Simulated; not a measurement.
Geometry (Å), basis def2-TZVP:
```xyz
5

Si    -0.10526     0.01794    -0.02760
Cl     1.91257     0.09136     0.07928
H     -0.48581    -0.98500    -1.00830
H     -0.59333     1.28938    -0.39932
H     -0.57543    -0.38390     1.31160
```

Output of a run of the program:

```
WARN dft: RAYON_NUM_THREADS=1 ignored (pool sized by the plan → 1); use --threads N
Functional definition: B3LYP
integrals: 0.02 GiB planned
656 factors; their error is unknown
mean field: 0.31 GiB planned
mean field evaluation 1: about -20442.5425 eV, gradient 1.5e1 eV
mean field evaluation 2: about -20437.6875 eV, gradient 3.0e1 eV
mean field evaluation 4: about -20444.6916 eV, gradient 1.4e0 eV
mean field evaluation 8: about -20444.7119 eV, gradient 6.6e-2 eV
mean field evaluation 16: about -20444.7661 eV, gradient 1.7e-2 eV
mean field evaluation 32: about -20444.7662 eV, gradient 2.0e-5 eV
mean field -20444.76623681 eV, -751.3313012426 hartree, gradient 8.0e-6 eV, S^2 2.005976; 7 other end points of the search recorded, 0 dependent functions left out
the calculation of the forces begins
reference -20444.76646619 eV, -751.3313096719 hartree; 18, 16 occupied and 74, 76 virtual orbitals, 656 factors
relax step   1: F+E_penalty+E_count = -20444.91939698 eV  Δ(F+E_penalty+E_count) = +0.000e0 eV  max|allowed force component| = 4.486e0 eV/Å  Δτ_max = 0.0000 Å  (132 SCF iters, accepted)
these checks for a lower state are left out or cut short: starts, cluster_reference, orbital_swaps, neighbouring_geometries, increment
integrals: 0.02 GiB planned
656 factors; their error is unknown
mean field: 0.31 GiB planned
mean field evaluation 64: about -20445.8754 eV, gradient 1.6e-3 eV
mean field -20445.87538668 eV, -751.3720617484 hartree, gradient 3.9e-6 eV, S^2 2.005374; 0 other end points of the search recorded, 0 dependent functions left out
the calculation of the forces begins
reference -20445.87561770 eV, -751.3720702383 hartree; 18, 16 occupied and 74, 76 virtual orbitals, 656 factors
relax step   2: F+E_penalty+E_count = -20446.02361003 eV  Δ(F+E_penalty+E_count) = -1.104e0 eV  max|allowed force component| = 2.733e0 eV/Å  Δτ_max = 0.1800 Å  (65 SCF iters, accepted)
these checks for a lower state are left out or cut short: starts, cluster_reference, orbital_swaps, neighbouring_geometries, increment
integrals: 0.02 GiB planned
656 factors; their error is unknown
mean field: 0.31 GiB planned
mean field -20446.50653212 eV, -751.3952559153 hartree, gradient 2.2e-6 eV, S^2 2.004946; 0 other end points of the search recorded, 0 dependent functions left out
the calculation of the forces begins
reference -20446.50676929 eV, -751.3952646312 hartree; 18, 16 occupied and 74, 76 virtual orbitals, 656 factors
relax step   3: F+E_penalty+E_count = -20446.65076858 eV  Δ(F+E_penalty+E_count) = -6.272e-1 eV  max|allowed force component| = 1.556e0 eV/Å  Δτ_max = 0.1948 Å  (65 SCF iters, accepted)
these checks for a lower state are left out or cut short: starts, cluster_reference, orbital_swaps, neighbouring_geometries, increment
integrals: 0.02 GiB planned
656 factors; their error is unknown
mean field: 0.31 GiB planned
mean field evaluation 96: about -20446.9112 eV, gradient 2.0e-5 eV
mean field -20446.91123756 eV, -751.4101285661 hartree, gradient 8.3e-6 eV, S^2 2.004870; 0 other end points of the search recorded, 0 dependent functions left out
the calculation of the forces begins
reference -20446.91147682 eV, -751.4101373589 hartree; 18, 16 occupied and 74, 76 virtual orbitals, 656 factors
relax step   4: F+E_penalty+E_count = -20447.05868769 eV  Δ(F+E_penalty+E_count) = -4.079e-1 eV  max|allowed force component| = 8.467e-1 eV/Å  Δτ_max = 0.1949 Å  (61 SCF iters, accepted)
these checks for a lower state are left out or cut short: starts, cluster_reference, orbital_swaps, neighbouring_geometries, increment
integrals: 0.02 GiB planned
656 factors; their error is unknown
mean field: 0.30 GiB planned
mean field -20447.20276630 eV, -751.4208420496 hartree, gradient 3.8e-6 eV, S^2 2.004901; 0 other end points of the search recorded, 0 dependent functions left out
the calculation of the forces begins
reference -20447.20300470 eV, -751.4208508109 hartree; 18, 16 occupied and 74, 76 virtual orbitals, 656 factors
relax step   5: F+E_penalty+E_count = -20447.35115815 eV  Δ(F+E_penalty+E_count) = -2.925e-1 eV  max|allowed force component| = 4.648e-1 eV/Å  Δτ_max = 0.2000 Å  (60 SCF iters, accepted)
these checks for a lower state are left out or cut short: starts, cluster_reference, orbital_swaps, neighbouring_geometries, increment
[...]
relax step  16: F+E_penalty+E_count = -20447.96293599 eV  Δ(F+E_penalty+E_count) = -1.740e-2 eV  max|allowed force component| = 2.464e-1 eV/Å  Δτ_max = 0.0579 Å  (30 SCF iters, accepted)
these checks for a lower state are left out or cut short: starts, cluster_reference, orbital_swaps, neighbouring_geometries, increment
integrals: 0.02 GiB planned
656 factors; their error is unknown
mean field: 0.30 GiB planned
mean field -20447.84300250 eV, -751.4443702960 hartree, gradient 1.8e-5 eV, S^2 2.002458; 0 other end points of the search recorded, 0 dependent functions left out
the calculation of the forces begins
reference -20447.84324557 eV, -751.4443792287 hartree; 18, 16 occupied and 74, 76 virtual orbitals, 656 factors
relax step  17: F+E_penalty+E_count = -20447.97680160 eV  Δ(F+E_penalty+E_count) = -1.387e-2 eV  max|allowed force component| = 9.665e-1 eV/Å  Δτ_max = 0.1947 Å  (34 SCF iters, accepted)
these checks for a lower state are left out or cut short: starts, cluster_reference, orbital_swaps, neighbouring_geometries, increment
integrals: 0.02 GiB planned
656 factors; their error is unknown
mean field: 0.30 GiB planned
mean field evaluation 224: about -20447.8730 eV, gradient 6.8e-2 eV
mean field -20447.87301140 eV, -751.4454731029 hartree, gradient 1.4e-5 eV, S^2 2.002396; 0 other end points of the search recorded, 0 dependent functions left out
the calculation of the forces begins
reference -20447.87325507 eV, -751.4454820574 hartree; 18, 16 occupied and 74, 76 virtual orbitals, 656 factors
relax step  18: F+E_penalty+E_count = -20448.00329219 eV  Δ(F+E_penalty+E_count) = -2.649e-2 eV  max|allowed force component| = 2.909e-1 eV/Å  Δτ_max = 0.1618 Å  (34 SCF iters, accepted)
these checks for a lower state are left out or cut short: starts, cluster_reference, orbital_swaps, neighbouring_geometries, increment
integrals: 0.02 GiB planned
656 factors; their error is unknown
mean field: 0.30 GiB planned
mean field -20447.88553857 eV, -751.4459334679 hartree, gradient 1.6e-5 eV, S^2 2.002321; 0 other end points of the search recorded, 0 dependent functions left out
the calculation of the forces begins
reference -20447.88578507 eV, -751.4459425267 hartree; 18, 16 occupied and 74, 76 virtual orbitals, 656 factors
relax step  19: F+E_penalty+E_count = -20448.01283664 eV  Δ(F+E_penalty+E_count) = -9.544e-3 eV  max|allowed force component| = 8.667e-2 eV/Å  Δτ_max = 0.1776 Å  (29 SCF iters, accepted)
these checks for a lower state are left out or cut short: starts, cluster_reference, orbital_swaps, neighbouring_geometries, increment
integrals: 0.02 GiB planned
656 factors; their error is unknown
mean field: 0.30 GiB planned
mean field -20447.88750456 eV, -751.4460057167 hartree, gradient 1.8e-5 eV, S^2 2.002323; 0 other end points of the search recorded, 0 dependent functions left out
the calculation of the forces begins
reference -20447.88775145 eV, -751.4460147895 hartree; 18, 16 occupied and 74, 76 virtual orbitals, 656 factors
relax step  20: F+E_penalty+E_count = -20448.01344298 eV  Δ(F+E_penalty+E_count) = -6.063e-4 eV  max|allowed force component| = 1.122e-1 eV/Å  Δτ_max = 0.0384 Å  (29 SCF iters, accepted)
these checks for a lower state are left out or cut short: starts, cluster_reference, orbital_swaps, neighbouring_geometries, increment
integrals: 0.02 GiB planned
656 factors; their error is unknown
mean field: 0.30 GiB planned
mean field -20447.88675922 eV, -751.4459783259 hartree, gradient 1.5e-5 eV, S^2 2.002352; 0 other end points of the search recorded, 0 dependent functions left out
the calculation of the forces begins
reference -20447.88700514 eV, -751.4459873631 hartree; 18, 16 occupied and 74, 76 virtual orbitals, 656 factors
relax step  21: F+E_penalty+E_count = -20448.01448507 eV  Δ(F+E_penalty+E_count) = -1.042e-3 eV  max|allowed force component| = 1.378e-2 eV/Å  Δτ_max = 0.0275 Å  (30 SCF iters, accepted)
these checks for a lower state are left out or cut short: starts, cluster_reference, orbital_swaps, neighbouring_geometries, increment
integrals: 0.02 GiB planned
656 factors; their error is unknown
mean field: 0.30 GiB planned
mean field -20447.88723362 eV, -751.4459957596 hartree, gradient 2.3e-5 eV, S^2 2.002344; 0 other end points of the search recorded, 0 dependent functions left out
the calculation of the forces begins
reference -20447.88747978 eV, -751.4460048061 hartree; 18, 16 occupied and 74, 76 virtual orbitals, 656 factors
relax step  22: F+E_penalty+E_count = -20448.01459680 eV  Δ(F+E_penalty+E_count) = -1.117e-4 eV  max|allowed force component| = 7.271e-3 eV/Å  Δτ_max = 0.0090 Å  (24 SCF iters, accepted)
these checks for a lower state are left out or cut short: starts, cluster_reference, orbital_swaps, neighbouring_geometries, increment
integrals: 0.02 GiB planned
656 factors; their error is unknown
mean field: 0.30 GiB planned
mean field evaluation 256: about -20447.8315 eV, gradient 4.5e-1 eV
mean field -20447.88768356 eV, -751.4460122947 hartree, gradient 1.3e-5 eV, S^2 2.002338; 0 other end points of the search recorded, 0 dependent functions left out
the calculation of the forces begins
reference -20447.88792998 eV, -751.4460213504 hartree; 18, 16 occupied and 74, 76 virtual orbitals, 656 factors
relax step  23: F+E_penalty+E_count = -20448.01468223 eV  Δ(F+E_penalty+E_count) = -8.543e-5 eV  max|allowed force component| = 1.070e-2 eV/Å  Δτ_max = 0.0159 Å  (29 SCF iters, accepted)
these checks for a lower state are left out or cut short: starts, cluster_reference, orbital_swaps, neighbouring_geometries, increment
integrals: 0.02 GiB planned
656 factors; their error is unknown
mean field: 0.30 GiB planned
mean field -20447.88750073 eV, -751.4460055757 hartree, gradient 1.3e-5 eV, S^2 2.002354; 0 other end points of the search recorded, 0 dependent functions left out
the calculation of the forces begins
reference -20447.88774710 eV, -751.4460146298 hartree; 18, 16 occupied and 74, 76 virtual orbitals, 656 factors
relax step  24: F+E_penalty+E_count = -20448.01472093 eV  Δ(F+E_penalty+E_count) = -3.870e-5 eV  max|allowed force component| = 1.257e-2 eV/Å  Δτ_max = 0.0182 Å  (29 SCF iters, accepted)
these checks for a lower state are left out or cut short: starts, cluster_reference, orbital_swaps, neighbouring_geometries, increment
integrals: 0.02 GiB planned
656 factors; their error is unknown
mean field: 0.30 GiB planned
mean field -20447.88760529 eV, -751.4460094182 hartree, gradient 1.5e-5 eV, S^2 2.002349; 0 other end points of the search recorded, 0 dependent functions left out
the calculation of the forces begins
reference -20447.88785162 eV, -751.4460184709 hartree; 18, 16 occupied and 74, 76 virtual orbitals, 656 factors
relax step  25: F+E_penalty+E_count = -20448.01479510 eV  Δ(F+E_penalty+E_count) = -7.417e-5 eV  max|allowed force component| = 8.677e-4 eV/Å  Δτ_max = 0.0104 Å  (30 SCF iters, accepted)
these checks for a lower state are left out or cut short: starts, cluster_reference, orbital_swaps, neighbouring_geometries, increment
integrals: 0.02 GiB planned
656 factors; their error is unknown
mean field: 0.30 GiB planned
mean field -20447.88764328 eV, -751.4460108144 hartree, gradient 2.1e-5 eV, S^2 2.002350; 0 other end points of the search recorded, 0 dependent functions left out
the calculation of the forces begins
reference -20447.88788962 eV, -751.4460198673 hartree; 18, 16 occupied and 74, 76 virtual orbitals, 656 factors
relax step  26: F+E_penalty+E_count = -20448.01480591 eV  Δ(F+E_penalty+E_count) = -1.081e-5 eV  max|allowed force component| = 3.622e-3 eV/Å  Δτ_max = 0.0083 Å  (24 SCF iters, accepted)
these checks for a lower state are left out or cut short: starts, cluster_reference, orbital_swaps, neighbouring_geometries, increment
integrals: 0.02 GiB planned
656 factors; their error is unknown
mean field: 0.30 GiB planned
mean field evaluation 288: about -20447.8876 eV, gradient 1.7e-5 eV
mean field -20447.88759283 eV, -751.4460089605 hartree, gradient 1.7e-5 eV, S^2 2.002350; 0 other end points of the search recorded, 0 dependent functions left out
the calculation of the forces begins
reference -20447.88783914 eV, -751.4460180121 hartree; 18, 16 occupied and 74, 76 virtual orbitals, 656 factors
relax step  27: F+E_penalty+E_count = -20448.01480810 eV  Δ(F+E_penalty+E_count) = -2.188e-6 eV  max|allowed force component| = 3.865e-3 eV/Å  Δτ_max = 0.0037 Å  (24 SCF iters, accepted)
these checks for a lower state are left out or cut short: starts, cluster_reference, orbital_swaps, neighbouring_geometries, increment
integrals: 0.02 GiB planned
656 factors; their error is unknown
mean field: 0.30 GiB planned
mean field -20447.88762877 eV, -751.4460102812 hartree, gradient 5.0e-5 eV, S^2 2.002349; 0 other end points of the search recorded, 0 dependent functions left out
the calculation of the forces begins
reference -20447.88787510 eV, -751.4460193337 hartree; 18, 16 occupied and 74, 76 virtual orbitals, 656 factors
relax step  28: F+E_penalty+E_count = -20448.01480961 eV  Δ(F+E_penalty+E_count) = -1.518e-6 eV  max|allowed force component| = 1.742e-3 eV/Å  Δτ_max = 0.0014 Å  (21 SCF iters, accepted)
integrals: 0.02 GiB planned
656 factors; their error is unknown
mean field: 0.30 GiB planned
mean field -20447.88762877 eV, -751.4460102812 hartree, gradient 5.0e-5 eV, S^2 2.002349; 1 other end points of the search recorded, 0 dependent functions left out
the calculation of the forces begins
reference -20447.88787510 eV, -751.4460193337 hartree; 18, 16 occupied and 74, 76 virtual orbitals, 656 factors
Total energy: -20448.01505594 eV, -751.4506931435 hartree
Atom 0 at    -0.714666     0.285308    -0.899926 Å, force    -0.001525     0.001157     0.001586 eV/Å
Atom 1 at     2.288863    -0.241113     1.302375 Å, force     0.001742    -0.000464     0.001362 eV/Å
Atom 2 at    -1.151322    -1.128238    -1.017038 Å, force     0.000237    -0.000006    -0.000091 eV/Å
Atom 3 at    -1.477254     1.197949    -0.011999 Å, force     0.001278    -0.001217    -0.001392 eV/Å
Atom 4 at     1.207111    -0.084135     0.582247 Å, force    -0.001731     0.000530    -0.001466 eV/Å
Dipole moment:    -0.365509     0.063870    -0.267896 e Å
```

Question: Write an input that produces this run.

Answer: Several could match; the one computed here: 
Input:
```yaml
crystal:
  periodic: [false, false, false]
  atoms:
    - {symbol: Si, position_ang: [-0.10526343, 0.01793636, -0.02759655]}
    - {symbol: Cl, position_ang: [1.91257360, 0.09135515, 0.07927939]}
    - {symbol: H, position_ang: [-0.48580995, -0.98499975, -1.00829995]}
    - {symbol: H, position_ang: [-0.59333312, 1.28937935, -0.39932250]}
    - {symbol: H, position_ang: [-0.57543465, -0.38390055, 1.31159906]}
basis:
  gaussian:
    orbitals: def2-TZVP
hamiltonian:
  xc: b3lyp
  dispersion: d3bj
magnetization: {spin_polarized: true, initial_magnetization: 2}
relax: {f_tol: 0.002, max_steps: 150}
```
